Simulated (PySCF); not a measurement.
The dipole of `Cc1c([SiH3])[pH]c([SiH3])c1C` from its density and from atomic charges.

Coordinates (GFN2-xTB, Å) and charges (e) from the PBE0/pcSseg-1 density (PySCF):

```tsv
atom	x	y	z	Mulliken	IAO	Hirshfeld	ESP-fitted
C1	1.360	-1.834	-0.039	-0.1173	-0.4247	-0.1126	-0.6276
C2	0.690	-0.503	0.056	-0.1813	+0.0231	+0.0066	+0.2346
C3	1.341	0.686	0.120	-0.6898	-0.4974	-0.1589	-0.2459
Si4	3.193	1.004	0.128	+0.5392	+0.5870	+0.2927	+0.3364
P5	0.144	2.024	0.375	+0.4898	+0.4167	+0.1189	-0.1315
C6	-1.230	0.873	0.098	-0.6897	-0.4975	-0.1590	-0.2248
Si7	-3.015	1.457	0.081	+0.5393	+0.5872	+0.2928	+0.3233
C8	-0.758	-0.398	0.044	-0.1815	+0.0232	+0.0067	+0.1915
C9	-1.613	-1.617	-0.063	-0.1170	-0.4246	-0.1126	-0.6158
H10	1.058	-2.350	-0.951	+0.1343	+0.1527	+0.0493	+0.1787
H11	2.441	-1.722	-0.041	+0.1361	+0.1487	+0.0465	+0.1860
H12	1.075	-2.460	0.806	+0.1337	+0.1531	+0.0489	+0.1883
H13	3.813	0.397	1.311	-0.0735	-0.1190	-0.0777	-0.0806
H14	3.790	0.426	-1.083	-0.0792	-0.1200	-0.0783	-0.0955
H15	3.401	2.452	0.144	-0.0906	-0.1113	-0.0758	-0.0575
H16	0.194	2.543	-0.923	+0.0867	-0.0013	-0.0005	+0.1167
H17	-3.011	2.920	0.095	-0.0906	-0.1114	-0.0758	-0.0560
H18	-3.735	0.946	1.252	-0.0736	-0.1190	-0.0775	-0.0772
H19	-3.670	0.975	-1.141	-0.0792	-0.1203	-0.0784	-0.0925
H20	-1.374	-2.170	-0.972	+0.1343	+0.1528	+0.0493	+0.1762
H21	-2.666	-1.348	-0.082	+0.1362	+0.1488	+0.0465	+0.1871
H22	-1.436	-2.279	0.785	+0.1336	+0.1531	+0.0489	+0.1861
```

**Question.** Compute μ = Σ q r for each scheme (1 e·Å = 4.803 D) and compare with the dipole of the full density.

**Answer.** The full density gives (-0.13, -1.83, -0.67) D, 1.96 D in size; dipole vectors point from the negative to the positive end.

```tsv
scheme	μx	μy	μz	size (D)	share of the full size (%)	angle to the full dipole (°)
Mulliken	-0.12	-1.55	-0.18	1.57	80	14
IAO	0.05	0.75	0.41	0.85	43	171
Hirshfeld	-0.05	-0.59	0.09	0.60	31	28
ESP-fitted	-0.12	-1.80	-0.61	1.91	98	1
```

**Question.** Which set comes closest?

**Answer.** Length of the difference vector: ESP-fitted 0.06 D, Mulliken 0.57 D, Hirshfeld 1.45 D, IAO 2.80 D. Closest: ESP-fitted. ESP charges are fitted to the potential around the molecule, whose slowest-falling term is the dipole's. The schemes that divide the density aren't constrained to reproduce the dipole.

**Question.** What is left for the Hirshfeld atoms' own dipoles?

**Answer.** The Hirshfeld atoms' densities add up to the full density, so μ = Σ q r + Σ (atomic dipoles). The atomic dipoles sum to (-0.13, -1.83, -0.67) − (-0.05, -0.59, 0.09) = (-0.08, -1.24, -0.76) D, 1.45 D in size.

**Question.** With the origin at the mean of the coordinates, (0.000, 0.001, 0.000) Å, which are the largest single terms, by size, of the ESP-fitted dipole along the direction of the full one?

**Answer.** C1 -4.96, C9 -4.86, H10 +2.11, H20 +2.08, Si4 -1.92 D; all 22 atoms together +1.91 D. The single terms depend on the origin, their sum doesn't.

**Question.** Give the size of the full dipole in other units.

**Answer.** 1.96 D = 0.769 au = 0.407 e·Å = 6.52 × 10⁻³⁰ C·m.

Geometry: GFN2-xTB; no solvent, vibrations or thermal averaging.

These values come from a run that also computed NMR shieldings. Cost: about 2.6 min of CPU time on one thread; the machine was shared, so the figure is rough.
